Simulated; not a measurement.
A nudged elastic band was laid between two geometries of ClFGaH3 (6 atoms, charge 0, multiplicity 1).

These are results of RKS B3LYP-D4/def2-SVP, not measurements.

```yaml
movable_images: 5
climbing_image: yes
spring: 5.0 eV/Å²
optimiser: quadratic models (default)
start_path: through a guess of the saddle point
force_threshold: 0.03 eV/Å
iteration_limit: 60
end_points: relaxed
```

Image 0:

```xyz
6
Properties=species:S:1:pos:R:3
Ga 0.208 0.194 0.240
H 0.139 1.123 1.486
H 1.322 -0.083 -0.812
Cl -1.831 -0.460 -0.467
F 0.025 -1.802 1.192
H -0.837 -1.860 0.779
```

Image 6:

```xyz
6
Properties=species:S:1:pos:R:3
Ga 0.012 -0.732 -0.375
H -0.258 0.501 1.934
H 1.292 0.072 -0.701
Cl -1.961 -0.256 -1.077
F 0.097 -2.240 0.523
H -0.155 -0.233 2.114
```

**Question.** What changes between the two ends?

**Answer.** Bonds broken: Ga1–H2, F5–H6. Bonds formed: H2–H6. ClFGaH3 becomes ClFGaH + H2.

**Question.** What energy profile does the band end with?

**Answer.** The forces met the threshold. The highest image is number 4 of 0 to 6, 70.5 kJ/mol above the first end and 96.8 kJ/mol above the last; the last end lies 26.3 kJ/mol below the first. A vibrational analysis at the climbing image gives one clearly imaginary mode, 1060i cm⁻¹: a first-order saddle point. The orbitals stay closed-shell, which can raise the energy where a bond breaks towards radicals; this wasn't checked here.

| image | path coordinate (Å) | energy (kJ/mol) | Ga1–H2 (Å) | F5–H6 (Å) | H2–H6 (Å) |
| --- | --- | --- | --- | --- | --- |
| 0 | 0.00 | 0.0 | 1.56 | 0.96 | 3.22 |
| 1 | 0.69 | 13.4 | 1.56 | 0.94 | 3.06 |
| 2 | 1.38 | 20.7 | 1.57 | 0.93 | 2.68 |
| 3 | 2.08 | 27.2 | 1.59 | 0.94 | 1.85 |
| 4 | 2.77 | 70.5 | 1.78 | 1.19 | 1.04 |
| 5 | 3.40 | -8.4 | 2.19 | 1.86 | 0.78 |
| 6 | 4.03 | -26.3 | 2.63 | 2.57 | 0.76 |

**Question.** What is the geometry of the highest image?

**Answer.** 
```xyz
6
Properties=species:S:1:pos:R:3:forces:R:3
Ga -0.044 -0.270 -0.106 0.00 0.00 0.00
H -0.170 0.209 1.599 0.00 0.00 0.00
H 1.305 0.018 -0.807 0.00 0.00 0.00
Cl -1.988 -0.163 -1.022 0.00 0.00 0.00
F 0.021 -1.857 1.088 0.00 0.00 0.00
H -0.097 -0.825 1.665 0.00 0.00 0.00
```

**Question.** What are the harmonic wavenumbers there?

**Answer.** 1060i, 140, 372, 426, 493, 596, 678, 1048, 1204, 1770, 1803, 2052 cm⁻¹.

Time of the run: 3.1 min on 1 thread of Arm Neoverse V1, with other jobs on the host, peak memory 0.16 GiB.
